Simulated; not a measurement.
Species: Lr26+. Configuration: [Xe] 4f14 5d9.

Method: Dirac Kohn-Sham, PBE, spin-unpolarised, spherical densities, finite nucleus; open shells fill j = l - 1/2 first; Fermi nuclear charge, rms radius 5.95 fm (estimated from 0.836 A^(1/3) + 0.57 fm); computed with a radial shooting solver on a logarithmic mesh with Libxc functionals.

Energy parts (hartree):
part                       energy
total                 -37473.2994
kinetic                49393.8486
electron-nucleus      -98007.4559
Hartree                11706.1498
exchange-correlation    -565.8420

Orbitals (lengths in bohr, moments of r in powers of bohr):
\begin{tabular}{lrrr}
orbital & occ. & eigenvalue (hartree) & <1/r> \\ \hline
1s1/2 & 2 & -5657.122 & 152.6 \\
2s1/2 & 2 & -1125.480 & 39.72 \\
2p1/2 & 2 & -1092.479 & 39.87 \\
2p3/2 & 4 & -841.4979 & 26.01 \\
3s1/2 & 2 & -312.5897 & 14.22 \\
3p1/2 & 2 & -297.0027 & 14.17 \\
3p3/2 & 4 & -237.4410 & 10.48 \\
3d3/2 & 4 & -212.9910 & 10.38 \\
3d5/2 & 6 & -201.8285 & 9.739 \\
4s1/2 & 2 & -102.5154 & 6.115 \\
4p1/2 & 2 & -95.15294 & 6.018 \\
4p3/2 & 4 & -78.62981 & 4.758 \\
4d3/2 & 4 & -67.06072 & 4.591 \\
4d5/2 & 6 & -64.16608 & 4.364 \\
4f5/2 & 6 & -48.99000 & 4.143 \\
4f7/2 & 8 & -48.16237 & 4.058 \\
5s1/2 & 2 & -41.74790 & 2.877 \\
5p1/2 & 2 & -38.55392 & 2.783 \\
5p3/2 & 4 & -33.71568 & 2.328 \\
5d3/2 & 4 & -28.86555 & 2.171 \\
5d5/2 & 5 & -28.06114 & 2.091 \\
\end{tabular}

The highest occupied level is 5d5/2 at -763.58 eV. The density falls to 0.001 e/bohr^3 at r = 1.53 bohr.

The run behind this took 0.16 s on one thread (processor not recorded).
